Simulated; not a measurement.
Question: Predict a relaxed structure of Mo(CH)(OH)3 (CH₄MoO₃), charge 0, singlet, at r2SCAN-D4/def2-SVP.

Answer: 
```csv
atom,x (Å),y (Å),z (Å)
Mo1,0.103,0.227,0.272
C2,-0.379,-0.835,-1.001
H3,-0.685,-1.509,-1.809
O4,-1.355,0.308,1.463
H5,-2.179,-0.177,1.322
O6,0.468,1.886,-0.544
H7,0.380,2.037,-1.494
O8,1.633,-0.553,1.049
H9,2.015,-1.385,0.741
```
Point group C3v (tolerance 0.1 Å). The metal has 4 neighbours: C 1.73 Å, O 1.88 Å, O 1.88 Å, O 1.88 Å. This is one stationary point.

In the def2 sets Mo takes a core potential; there is no spin–orbit coupling. The restricted singlet is unstable towards broken spin symmetry in Hartree–Fock (as tested in another run); at r2SCAN-D4/def2-SVP this wasn't settled.

The r2SCAN-D4/def2-SVP relaxation behind this (9 atoms in its input) took 15 s of wall time on 4 threads of Arm Neoverse V2. The host was shared with other jobs. The program was a development build.
